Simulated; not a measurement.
Program: an electronic-structure code.

Input:

```yaml
crystal:
  lattice:
    - [5.048742, 0.0, 0.0]
    - [0.0, 10.097485, 0.0]
    - [0.0, 0.0, 16.379219]
  atoms:
    - { symbol: H, position: [0.4277868, 0.0, 0.061053] }
    - { symbol: H, position: [0.0722132, 0.0, 0.061053] }
    - { symbol: H, position: [0.9277868, 0.0, 0.061053] }
    - { symbol: H, position: [0.5722132, 0.0, 0.061053] }
    - { symbol: H, position: [0.4277868, 0.25, 0.061053] }
    - { symbol: H, position: [0.0722132, 0.25, 0.061053] }
    - { symbol: H, position: [0.9277868, 0.25, 0.061053] }
    - { symbol: H, position: [0.5722132, 0.25, 0.061053] }
    - { symbol: H, position: [0.4277868, 0.5, 0.061053] }
    - { symbol: H, position: [0.0722132, 0.5, 0.061053] }
    - { symbol: H, position: [0.9277868, 0.5, 0.061053] }
    - { symbol: H, position: [0.5722132, 0.5, 0.061053] }
    - { symbol: H, position: [0.4277868, 0.75, 0.061053] }
    - { symbol: H, position: [0.0722132, 0.75, 0.061053] }
    - { symbol: H, position: [0.9277868, 0.75, 0.061053] }
    - { symbol: H, position: [0.5722132, 0.75, 0.061053] }
    - { symbol: C, position: [0.25, 0.0, 0.0998033] }
    - { symbol: C, position: [0.75, 0.0, 0.0998033] }
    - { symbol: C, position: [0.25, 0.25, 0.0998033] }
    - { symbol: C, position: [0.75, 0.25, 0.0998033] }
    - { symbol: C, position: [0.25, 0.5, 0.0998033] }
    - { symbol: C, position: [0.75, 0.5, 0.0998033] }
    - { symbol: C, position: [0.25, 0.75, 0.0998033] }
    - { symbol: C, position: [0.75, 0.75, 0.0998033] }
    - { symbol: C, position: [0.25, 0.125, 0.1542931] }
    - { symbol: C, position: [0.75, 0.125, 0.1542931] }
    - { symbol: C, position: [0.25, 0.375, 0.1542931] }
    - { symbol: C, position: [0.75, 0.375, 0.1542931] }
    - { symbol: C, position: [0.25, 0.625, 0.1542931] }
    - { symbol: C, position: [0.75, 0.625, 0.1542931] }
    - { symbol: C, position: [0.25, 0.875, 0.1542931] }
    - { symbol: C, position: [0.75, 0.875, 0.1542931] }
    - { symbol: C, position: [-0.00130685, 0.12553003, 0.20487033] }
    - { symbol: C, position: [0.50130298, 0.12553783, 0.2048743] }
    - { symbol: C, position: [0.00075181, 0.37470162, 0.21280224] }
    - { symbol: C, position: [0.49922199, 0.37471577, 0.21280925] }
    - { symbol: C, position: [0.0013047, 0.62553839, 0.20486541] }
    - { symbol: C, position: [0.49871492, 0.62553107, 0.20487219] }
    - { symbol: C, position: [-0.00074705, 0.87474516, 0.21282] }
    - { symbol: C, position: [0.50074386, 0.874747, 0.21282603] }
    - { symbol: C, position: [0.00182253, 0.00578828, 0.26475089] }
    - { symbol: C, position: [0.49817379, 0.00579311, 0.26475133] }
    - { symbol: C, position: [-0.00041505, 0.24252918, 0.26378917] }
    - { symbol: C, position: [0.50040409, 0.24254169, 0.2638026] }
    - { symbol: C, position: [-0.00201146, 0.50577862, 0.26473015] }
    - { symbol: C, position: [0.50192257, 0.50580731, 0.26473549] }
    - { symbol: C, position: [0.00031336, 0.74251934, 0.26381142] }
    - { symbol: C, position: [0.49967198, 0.74252165, 0.26382939] }
    - { symbol: C, position: [0.24999723, 0.04591716, 0.30643247] }
    - { symbol: C, position: [0.74999641, 0.04505448, 0.31505016] }
    - { symbol: C, position: [0.24998724, 0.20128366, 0.3132789] }
    - { symbol: C, position: [0.75000377, 0.20846908, 0.31292068] }
    - { symbol: C, position: [0.2499818, 0.54511559, 0.31443229] }
    - { symbol: C, position: [0.74998266, 0.54576502, 0.30691822] }
    - { symbol: C, position: [0.24997317, 0.70830656, 0.31290909] }
    - { symbol: C, position: [0.74998093, 0.70129665, 0.31337519] }
    - { symbol: F, position: [0.74999488, 0.00241257, 0.39384146] }
    - { symbol: F, position: [0.24992585, 0.24546032, 0.3924129] }
    - { symbol: F, position: [0.75003397, 0.26245826, 0.38937694] }
    - { symbol: F, position: [0.25210457, 0.501818, 0.39404487] }
    - { symbol: F, position: [0.92006198, 0.50572191, 0.53791666] }
    - { symbol: F, position: [0.24989073, 0.7612473, 0.38962557] }
    - { symbol: F, position: [0.75016493, 0.74571353, 0.39241226] }
    - { symbol: H, position: [1.01564041, 0.50806803, 0.48890441] }
basis:
  ecutwfc: 420.0
kpoints:
  mp_grid: { grid: [2, 1, 1] }
hamiltonian:
  xc: pbe
  dispersion: d3bj
  pseudopotentials: { kind: paw, paw: { folder: soft_1 } }
scf:
  occupations: { method: fermi_dirac, width: 0.02 }
  lower_state_search: "off"
neb:
  images: 3
  f_tol: 0.03
  initial_path: linear
  max_iterations: 56
  optimiser: lbfgs
  constraints:
    - { sites: [0, 1, 2, 3, 4, 5, 6, 7, 8, 9, 10, 11, 12, 13, 14, 15, 16, 17, 18, 19, 20, 21, 22, 23, 24, 25, 26, 27, 28, 29, 30, 31] }
  final_atoms:
    - { symbol: H, position: [0.4277868, 0.0, 0.061053] }
    - { symbol: H, position: [0.0722132, 0.0, 0.061053] }
    - { symbol: H, position: [0.9277868, 0.0, 0.061053] }
    - { symbol: H, position: [0.5722132, 0.0, 0.061053] }
    - { symbol: H, position: [0.4277868, 0.25, 0.061053] }
    - { symbol: H, position: [0.0722132, 0.25, 0.061053] }
    - { symbol: H, position: [0.9277868, 0.25, 0.061053] }
    - { symbol: H, position: [0.5722132, 0.25, 0.061053] }
    - { symbol: H, position: [0.4277868, 0.5, 0.061053] }
    - { symbol: H, position: [0.0722132, 0.5, 0.061053] }
    - { symbol: H, position: [0.9277868, 0.5, 0.061053] }
    - { symbol: H, position: [0.5722132, 0.5, 0.061053] }
    - { symbol: H, position: [0.4277868, 0.75, 0.061053] }
    - { symbol: H, position: [0.0722132, 0.75, 0.061053] }
    - { symbol: H, position: [0.9277868, 0.75, 0.061053] }
    - { symbol: H, position: [0.5722132, 0.75, 0.061053] }
    - { symbol: C, position: [0.25, 0.0, 0.0998033] }
    - { symbol: C, position: [0.75, 0.0, 0.0998033] }
    - { symbol: C, position: [0.25, 0.25, 0.0998033] }
    - { symbol: C, position: [0.75, 0.25, 0.0998033] }
    - { symbol: C, position: [0.25, 0.5, 0.0998033] }
    - { symbol: C, position: [0.75, 0.5, 0.0998033] }
    - { symbol: C, position: [0.25, 0.75, 0.0998033] }
    - { symbol: C, position: [0.75, 0.75, 0.0998033] }
    - { symbol: C, position: [0.25, 0.125, 0.1542931] }
    - { symbol: C, position: [0.75, 0.125, 0.1542931] }
    - { symbol: C, position: [0.25, 0.375, 0.1542931] }
    - { symbol: C, position: [0.75, 0.375, 0.1542931] }
    - { symbol: C, position: [0.25, 0.625, 0.1542931] }
    - { symbol: C, position: [0.75, 0.625, 0.1542931] }
    - { symbol: C, position: [0.25, 0.875, 0.1542931] }
    - { symbol: C, position: [0.75, 0.875, 0.1542931] }
    - { symbol: C, position: [0.00130302, 0.12553783, 0.2048743] }
    - { symbol: C, position: [0.49869319, 0.12553003, 0.20487033] }
    - { symbol: C, position: [-0.00077797, 0.37471577, 0.21280925] }
    - { symbol: C, position: [0.50075185, 0.37470162, 0.21280224] }
    - { symbol: C, position: [-0.00128504, 0.62553107, 0.20487219] }
    - { symbol: C, position: [0.50130474, 0.62553839, 0.20486541] }
    - { symbol: C, position: [0.0007439, 0.874747, 0.21282603] }
    - { symbol: C, position: [0.49925299, 0.87474516, 0.21282] }
    - { symbol: C, position: [-0.00182617, 0.00579311, 0.26475133] }
    - { symbol: C, position: [0.50182257, 0.00578828, 0.26475089] }
    - { symbol: C, position: [0.00040413, 0.24254169, 0.2638026] }
    - { symbol: C, position: [0.49958499, 0.24252918, 0.26378917] }
    - { symbol: C, position: [0.00192261, 0.50580731, 0.26473549] }
    - { symbol: C, position: [0.49798858, 0.50577862, 0.26473015] }
    - { symbol: C, position: [-0.00032798, 0.74252165, 0.26382939] }
    - { symbol: C, position: [0.5003134, 0.74251934, 0.26381142] }
    - { symbol: C, position: [0.24999645, 0.04505448, 0.31505016] }
    - { symbol: C, position: [0.74999727, 0.04591716, 0.30643247] }
    - { symbol: C, position: [0.25000381, 0.20846908, 0.31292068] }
    - { symbol: C, position: [0.74998728, 0.20128366, 0.3132789] }
    - { symbol: C, position: [0.2499827, 0.54576502, 0.30691822] }
    - { symbol: C, position: [0.74998184, 0.54511559, 0.31443229] }
    - { symbol: C, position: [0.24998097, 0.70129665, 0.31337519] }
    - { symbol: C, position: [0.74997321, 0.70830656, 0.31290909] }
    - { symbol: F, position: [0.74989077, -0.2387527, 0.38962557] }
    - { symbol: F, position: [0.25003401, 0.26245826, 0.38937694] }
    - { symbol: F, position: [0.74992589, 0.24546032, 0.3924129] }
    - { symbol: F, position: [0.25003401, 0.26245826, 0.38937694] }
    - { symbol: F, position: [0.75210461, 0.501818, 0.39404487] }
    - { symbol: F, position: [0.25016497, 0.74571353, 0.39241226] }
    - { symbol: F, position: [0.74989077, 0.7612473, 0.38962557] }
    - { symbol: H, position: [1.51564045, 0.50806803, 0.48890441] }
  order_check: true
```

Command:

```bash
$ dft run input.yaml --threads 2 --pin off --max-ram 5120MiB --backend cpu --events-out ev --progress --plain --runs-dir out
```

**Question.** What happens?

**Answer.** The program refused the input.

```
Error: invalid value for `neb.final_atoms`: atoms 56 and 62 coincide, 0.00e0 Å apart — within crystal.symmetry.tolerance (1e-5 of a cell vector) on every axis, the bar that crystal.atoms meet: set the two apart
```
